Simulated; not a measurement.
Two isomers of CH6GeOSi: A = `[CH3][Ge][O][SiH3]`, B = `C1[O][GeH2][SiH2]1`.

Isolated molecules relaxed with PBE0-D4/def2-TZVP; ΔE leaves out vibrations. CCSD(T)/CBS is the MP2 limit (def2-TZVPP, def2-QZVPP) plus CCSD(T) − MP2 in def2-TZVPP, frozen cores. DFT in def2-TZVPP. For Ge outer-core shells are correlated without core-valence functions, which leaves a few kJ/mol of doubt a bond. Scalar relativity is left out up to krypton. Each species was taken in one conformer, which may not be the lowest.

(1) Which isomer does CCSD(T)/CBS put lower? Give the gap. (Best estimate.)

(2) Give E(B) − E(A) in kJ/mol with CCSD(T)/def2-SVP, ωB97M-V, r2SCAN-D4, CCSD/def2-TZVPP, HF/def2-TZVPP, LDA (SPW92), MP2/def2-TZVPP. (Best estimate.)

(3) Does the order hold for the free energy at 298.15 K (harmonic terms from PBE0-D4)? (Estimate.)

Largest T1 diagnostic: 0.013.

Results:

(1) The program gave: A, by 189.1 kJ/mol.

(2) The calculation gave: CCSD(T)/def2-SVP 173.6, ωB97M-V 189.0, r2SCAN-D4 171.9, CCSD/def2-TZVPP 185.7, HF/def2-TZVPP 214.0, LDA (SPW92) 141.1, MP2/def2-TZVPP 184.0. None reverses the order clearly.

(3) Computed: Yes: G(B) − G(A) = +194.0 kJ/mol, for one conformer each. Modes under 60 cm⁻¹, often nearly free rotors, make the harmonic entropy too high.

At CCSD(T), def2-SVP lies −15.5 kJ/mol from the extrapolated value and def2-TZVPP −8.7 kJ/mol. In def2-TZVPP, CCSD(T) changes the Hartree–Fock value by −33.6 kJ/mol (the triples alone add −5.3 kJ/mol) and MP2 changes it by −30.0 kJ/mol.

Wall times of runs on species here (10 atoms): PBE0-D4/def2-TZVPP single point (2 runs), 1.6 to 6.5 s each; CCSD(T)/def2-SVP single point (2 runs), 3.1 to 15 s each; wB97M-V/def2-TZVPP single point (2 runs), 5.5 to 19 s each; PBE0-D4/def2-TZVP vibrational analysis (2 runs), 73 s to 7.9 min each. They ran on 2 to 4 threads of Intel Xeon 6975P-C (where recorded). Some hosts were shared, so the times are rough. The program was a development build.
